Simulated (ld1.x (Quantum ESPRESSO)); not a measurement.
**Building the TM potential for Fm (PBE, fully relativistic).**

Input for ld1.x (Quantum ESPRESSO) 7.5:

```
&input
   title='Fm', zed=100., rel=2, dft='PBE', iswitch=3,
   config='[Rn] 5f11 6d0 7s0 7p0', rel_dist='average',
   nld=7, rlderiv=2.65, eminld=-9.0, emaxld=5.0, deld=0.04
 /
 &inputp
   pseudotype=2, tm=.true., lloc=3,
   nlcc=.false.,
   file_pseudopw='Fm.UPF', file_wfcaegen='ae.wfc', file_wfcncgen='nc.wfc', file_beta='beta', file_chi='chi'
 /
4
6S  1  0   2.00   0.00  1.95  1.95  0.0
6P  2  1   6.00   0.00  1.85  1.85  0.0
6D  3  2   0.00   0.00  2.45  2.45  0.0
5F  4  3  11.00   0.00  1.40  1.40  0.0
 &test
   configts(1)='5f11 6s2 6p6 6d0 7s0 7p0'
 /
```

Command:

```bash
ld1.x < Fm.in > Fm.out
```

Resulting log (shortened: banner, matrices, multipoles, cross overlaps and the repeated all-electron block are left out):

```
Program LD1 v.7.5
     --------------------------- All-electron run ----------------------------

     Fm
     dirac relativistic calculation

     atomic number is100.00
     dft =PBE   lsd =0 sic =0 latt =0  beta=0.20 tr2=1.0E-14
     Exchange-correlation= PBE
                           (   1   4   3   4   0   0   0)
     mesh =1297 r(mesh) =  98.97129 a.u. xmin = -7.00 dx = 0.01250
     1 Ry =  13.60569312 eV, c = 137.03599908

     n l j   nl                  e(Ry)          e(Ha)          e(eV)
     Spin orbit split results
     1 0 0.5 1S 1( 2.00)    -10480.7524     -5240.3762   -142597.9011
     2 0 0.5 2S 1( 2.00)     -2023.8633     -1011.9316    -27536.0627
     2 1 0.5 2P 1( 2.00)     -1955.3629      -977.6814    -26604.0672
     2 1 1.5 2P 1( 4.00)     -1524.9289      -762.4644    -20747.7144
     3 0 0.5 3S 1( 2.00)      -525.5783      -262.7891     -7150.8566
     3 1 0.5 3P 1( 2.00)      -494.7007      -247.3504     -6730.7462
     3 1 1.5 3P 1( 4.00)      -393.3460      -196.6730     -5351.7454
     4 0 0.5 4S 1( 2.00)      -141.7252       -70.8626     -1928.2695
     4 1 0.5 4P 1( 2.00)      -127.5292       -63.7646     -1735.1236
     4 1 1.5 4P 1( 4.00)      -100.0137       -50.0068     -1360.7552
     3 2 1.5 3D 1( 4.00)      -346.6423      -173.3211     -4716.3086
     3 2 2.5 3D 1( 6.00)      -327.2112      -163.6056     -4451.9356
     5 0 0.5 5S 1( 2.00)       -34.2310       -17.1155      -465.7369
     5 1 0.5 5P 1( 2.00)       -28.4002       -14.2001      -386.4045
     5 1 1.5 5P 1( 4.00)       -21.2723       -10.6362      -289.4250
     4 2 1.5 4D 1( 4.00)       -78.1340       -39.0670     -1063.0679
     4 2 2.5 4D 1( 6.00)       -73.2601       -36.6300      -996.7543
     6 0 0.5 6S 1( 2.00)        -6.5427        -3.2714       -89.0180
     5 2 1.5 5D 1( 4.00)       -12.8676        -6.4338      -175.0720
     5 2 2.5 5D 1( 6.00)       -11.8135        -5.9067      -160.7306
     4 3 2.5 4F 1( 6.00)       -44.4301       -22.2150      -604.5023
     4 3 3.5 4F 1( 8.00)       -43.0764       -21.5382      -586.0840
     6 1 0.5 6P 1( 2.00)        -4.7863        -2.3931       -65.1209
     6 1 1.5 6P 1( 4.00)        -3.6315        -1.8158       -49.4091
     5 3 2.5 5F 1( 4.71)        -2.6222        -1.3111       -35.6773
     5 3 3.5 5F 1( 6.29)        -2.4690        -1.2345       -33.5927
     6 2 1.5 6D 1( 0.00)        -1.7762        -0.8881       -24.1667
     6 2 2.5 6D 1( 0.00)        -1.6928        -0.8464       -23.0315
     7 0 0.5 7S 1( 0.00)        -1.8043        -0.9022       -24.5489
     7 1 0.5 7P 1( 0.00)        -1.4053        -0.7026       -19.1197
     7 1 1.5 7P 1( 0.00)        -1.2165        -0.6083       -16.5515
     Averaged results
     1 0     1S 1( 2.00)    -10480.7524     -5240.3762   -142597.9011
     2 0     2S 1( 2.00)     -2023.8633     -1011.9316    -27536.0627
     2 1     2P 1( 6.00)     -1668.4069      -834.2034    -22699.8320
     3 0     3S 1( 2.00)      -525.5783      -262.7891     -7150.8566
     3 1     3P 1( 6.00)      -427.1309      -213.5655     -5811.4123
     4 0     4S 1( 2.00)      -141.7252       -70.8626     -1928.2695
     4 1     4P 1( 6.00)      -109.1855       -54.5928     -1485.5447
     3 2     3D 1(10.00)      -334.9837      -167.4918     -4557.6848
     5 0     5S 1( 2.00)       -34.2310       -17.1155      -465.7369
     5 1     5P 1( 6.00)       -23.6483       -11.8242      -321.7515
     4 2     4D 1(10.00)       -75.2097       -37.6048     -1023.2797
     6 0     6S 1( 2.00)        -6.5427        -3.2714       -89.0180
     5 2     5D 1(10.00)       -12.2351        -6.1176      -166.4672
     4 3     4F 1(14.00)       -43.6565       -21.8283      -593.9776
     6 1     6P 1( 6.00)        -4.0164        -2.0082       -54.6464
     5 3     5F 1(11.00)        -2.5347        -1.2673       -34.4861
     6 2     6D 1( 0.00)        -1.7262        -0.8631       -23.4856
     7 0     7S 1( 0.00)        -1.8043        -0.9022       -24.5489
     7 1     7P 1( 0.00)        -1.2794        -0.6397       -17.4075

     final scf error:  9.9E-15 reached in  38 iterations

     Etot =  -69843.012369 Ry,  -34921.506185 Ha, -950262.593080 eV

     Ekin =   90594.515953 Ry,   45297.257977 Ha, 1232601.182688 eV
     Encl = -184822.558081 Ry,  -92411.279040 Ha,-2514639.007453 eV
     Eh   =   25506.366486 Ry,   12753.183243 Ha,  347031.795091 eV
     Exc  =   -1121.336728 Ry,    -560.668364 Ha,  -15256.563406 eV

     normalization and overlap integrals

     s(1S/1S) =  1.000000  <r> =   0.0120  <r2> =    0.0002  r(max) =   0.0069
     s(2S/2S) =  1.000000  <r> =   0.0494  <r2> =    0.0030  r(max) =   0.0421
     s(2P/2P) =  1.000000  <r> =   0.0395  <r2> =    0.0020  r(max) =   0.0300
     s(2P/2P) =  1.000000  <r> =   0.0509  <r2> =    0.0032  r(max) =   0.0396
     s(3S/3S) =  1.000000  <r> =   0.1292  <r2> =    0.0193  r(max) =   0.1203
     s(3P/3P) =  1.000000  <r> =   0.1208  <r2> =    0.0172  r(max) =   0.1116
     s(3P/3P) =  1.000000  <r> =   0.1412  <r2> =    0.0232  r(max) =   0.1313
     s(4S/4S) =  1.000000  <r> =   0.2788  <r2> =    0.0879  r(max) =   0.2678
     s(4P/4P) =  1.000000  <r> =   0.2759  <r2> =    0.0869  r(max) =   0.2611
     s(4P/4P) =  1.000000  <r> =   0.3148  <r2> =    0.1126  r(max) =   0.2996
     s(3D/3D) =  1.000000  <r> =   0.1211  <r2> =    0.0172  r(max) =   0.0997
     s(3D/3D) =  1.000000  <r> =   0.1270  <r2> =    0.0188  r(max) =   0.1049
     s(5S/5S) =  1.000000  <r> =   0.5667  <r2> =    0.3592  r(max) =   0.5460
     s(5P/5P) =  1.000000  <r> =   0.5840  <r2> =    0.3833  r(max) =   0.5528
     s(5P/5P) =  1.000000  <r> =   0.6654  <r2> =    0.4972  r(max) =   0.6265
     s(4D/4D) =  1.000000  <r> =   0.3084  <r2> =    0.1096  r(max) =   0.2850
     s(4D/4D) =  1.000000  <r> =   0.3195  <r2> =    0.1174  r(max) =   0.2959
     s(6S/6S) =  1.000000  <r> =   1.2397  <r2> =    1.7165  r(max) =   1.1415
     s(5D/5D) =  1.000000  <r> =   0.7270  <r2> =    0.6002  r(max) =   0.6669
     s(5D/5D) =  1.000000  <r> =   0.7546  <r2> =    0.6467  r(max) =   0.6923
     s(4F/4F) =  1.000000  <r> =   0.3022  <r2> =    0.1062  r(max) =   0.2484
     s(4F/4F) =  1.000000  <r> =   0.3075  <r2> =    0.1098  r(max) =   0.2515
     s(6P/6P) =  1.000000  <r> =   1.3717  <r2> =    2.1130  r(max) =   1.2304
     s(6P/6P) =  1.000000  <r> =   1.6201  <r2> =    2.9469  r(max) =   1.4295
     s(5F/5F) =  1.000000  <r> =   1.0480  <r2> =    1.3270  r(max) =   0.8145
     s(5F/5F) =  1.000000  <r> =   1.0799  <r2> =    1.4134  r(max) =   0.8248
     s(6D/6D) =  1.000000  <r> =   2.2564  <r2> =    5.8005  r(max) =   1.8820
     s(6D/6D) =  1.000000  <r> =   2.3583  <r2> =    6.3258  r(max) =   1.9785
     s(7S/7S) =  1.000000  <r> =   2.9280  <r2> =    9.5044  r(max) =   2.7043
     s(7P/7P) =  1.000000  <r> =   3.3653  <r2> =   12.5754  r(max) =   3.1029
     s(7P/7P) =  1.000000  <r> =   3.8000  <r2> =   16.0421  r(max) =   3.5160

     ------------------------ End of All-electron run ------------------------

     --------------------- Generating NC pseudopotential ---------------------

      Generating local pot.: lloc=3, j= 2.50, matching radius rcloc =   1.4000

      Generating local pot.: lloc=3, j= 3.50, matching radius rcloc =   1.4000

     Fully relativistic calculation: |psi|^2

     Wfc 6S LC norm =  0.99958381 SC norm =  0.00041614 missing  0.00000005

     Wfc 6P LC norm =  0.99966350 SC norm =  0.00033643 missing  0.00000008

     Wfc 6P LC norm =  0.99976105 SC norm =  0.00023818 missing  0.00000077

     Wfc 6D LC norm =  0.99988425 SC norm =  0.00011563 missing  0.00000012

     Wfc 6D LC norm =  0.99989473 SC norm =  0.00009955 missing  0.00000572

      Wfc   6S  rcut= 1.954  Using Troullier-Martins method

      Wfc   6P  rcut= 1.859  Using Troullier-Martins method

      Wfc   6P  rcut= 1.859  Using Troullier-Martins method

      Wfc   6D  rcut= 2.447  Using Troullier-Martins method

      Wfc   6D  rcut= 2.447  Using Troullier-Martins method

     ------------------- End of pseudopotential generation -------------------

     Computing logarithmic derivative in   2.65408

       Warning: n=2, l=0 expected 1 nodes, found 2
       Setting wfc to zero for this iteration
       (This warning will only be printed once per wavefunction)

       Warning: n=3, l=1 expected 1 nodes, found 2
       Setting wfc to zero for this iteration
       (This warning will only be printed once per wavefunction)

     Computing logarithmic derivative in   2.65408
     Computing the partial wave expansion
     R is outside the sphere for l=    0 j= 0.50
     R is outside the sphere for l=    1 j= 0.50
     R is outside the sphere for l=    1 j= 1.50
     R is outside the sphere for l=    2 j= 1.50
     R is outside the sphere for l=    2 j= 2.50
       no projector for channel:   3
       no projector for channel:   3

     ---------------------- Testing the pseudopotential ----------------------

     Fm
     dirac relativistic calculation

     atomic number is100.00   valence charge is 22.00
     dft =PBE   lsd =0 sic =0 latt =0  beta=0.20 tr2=1.0E-14
     mesh =1297 r(mesh) =  98.97129 xmin = -7.00 dx = 0.01250

     n l  j  nl             e AE (Ry)       e PS (Ry)    De AE-PS (Ry)
     4 3 2.5 5F   1( 4.71)       -2.62223       -2.53316       -0.08907  !
     4 3 3.5 5F   1( 6.29)       -2.46901       -2.53316        0.06414  !
     1 0 0.5 6S   1( 2.00)       -6.54270       -6.54270       -0.00000
     2 1 0.5 6P   1( 2.00)       -4.78630       -4.78630        0.00000
     2 1 1.5 6P   1( 4.00)       -3.63150       -3.63152        0.00002
     3 2 1.5 6D   1( 0.00)       -1.77622       -1.77622       -0.00000
     3 2 2.5 6D   1( 0.00)       -1.69278       -1.69279        0.00000
     2 0 0.5 7S   1( 0.00)       -1.80431       -1.80431        0.00000
     3 1 0.5 7P   1( 0.00)       -1.40527       -1.40527        0.00000
     3 1 1.5 7P   1( 0.00)       -1.21651       -1.21651        0.00000

     eps = 4.8E-15  iter = 21

     Etot =  -69843.012369 Ry,  -34921.506185 Ha, -950262.593080 eV
     Etotps =  -319.421709 Ry,    -159.710855 Ha,   -4345.953752 eV

     Ekin =     223.554521 Ry,     111.777261 Ha,    3041.614214 eV
     Encl =    -813.310999 Ry,    -406.655500 Ha,  -11065.659868 eV
     Ehrt =     263.023981 Ry,     131.511990 Ha,    3578.623564 eV
     Ecxc =     -28.514541 Ry,     -14.257271 Ha,    -387.960097 eV
     Epseu=      35.825329 Ry,      17.912665 Ha,     487.428435 eV

     ---------------------- End of pseudopotential test ----------------------
```

Generation and configuration tests took about 5.6 s on one core of a shared server CPU.
